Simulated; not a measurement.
Two isomers of CH4OSSi: A = `OC1[SiH2]S1`, B = `O[SiH2]C=S`.

Isolated molecules relaxed with PBE0-D4/def2-TZVP; ΔE leaves out vibrations. CCSD(T)/CBS is the MP2 limit (def2-TZVPP, def2-QZVPP) plus CCSD(T) − MP2 in def2-TZVPP, frozen cores. DFT in def2-TZVPP. B3LYP here is the variant with VWN-RPA as its local correlation; programs differ in this. Each species was taken in one conformer, which may not be the lowest.

**Question.** Which is lower in electronic energy at CCSD(T)/CBS, and by how much? (Estimate.)

**Answer.** Computed: B, by 23.5 kcal/mol.

**Question.** Give E(B) − E(A) in kcal/mol with ωB97M-V, MP2/def2-TZVPP, BLYP-D4, HF/def2-TZVPP, PBE-D4, B3LYP, r2SCAN-D4. (An estimate is asked.)

**Answer.** The calculation gave: ωB97M-V -21.2, MP2/def2-TZVPP -23.0, BLYP-D4 -23.7, HF/def2-TZVPP -27.9, PBE-D4 -16.3, B3LYP -23.3, r2SCAN-D4 -18.8. None reverses the order clearly.

**Question.** Does the order hold for the free energy at 298.15 K (harmonic terms from PBE0-D4)? (Best estimate.)

**Answer.** The calculation gave: Yes: G(B) − G(A) = -25.4 kcal/mol, for one conformer each.

Largest T1 diagnostic: 0.015.

In def2-TZVPP, CCSD(T) changes the Hartree–Fock value by +3.7 kcal/mol (the triples alone add +0.3 kcal/mol) and MP2 changes it by +5.0 kcal/mol. At CCSD(T), def2-SVP lies +1.5 kcal/mol from the extrapolated value and def2-TZVPP −0.7 kcal/mol.

Wall-clock times of runs on species here (8 atoms): BLYP-D4/def2-TZVPP single point (2 runs), 2.5 to 3.2 s each; PBE0-D4/def2-TZVPP single point (2 runs), 3.4 to 3.6 s each; MP2/def2-QZVPP single point (2 runs), 19 to 30 s each; PBE0-D4/def2-TZVP vibrational analysis (2 runs), 2 to 2.2 min each. They ran on 2 threads of Arm Neoverse V1. The hosts were shared, so the times are rough. The program was a development build.
